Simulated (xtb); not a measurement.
Br2Pb, singlet, from a rough starting geometry (GFN-xTB shapes and energies of metal compounds can be far from the true ones).

Input for xtb:
```
$ xtb mol.xyz --gfn 2 --opt vtight --json

# file mol.xyz
3

Pb     0.01898829    -0.02872707     1.10693202
Br     1.14058561    -1.68471073    -0.54461578
Br    -1.12399536     1.64069901    -0.54490654
```

**Question.** Predict the dipole moment from GFN2-xTB in xtb.

**Answer.** 8.00 D

**Question.** What total energy at the end of the optimisation does GFN2-xTB give?

**Answer.** -10.604999 Ha

**Question.** Estimate the HOMO-LUMO gap that GFN2-xTB returns for this input.

**Answer.** 2.64 eV
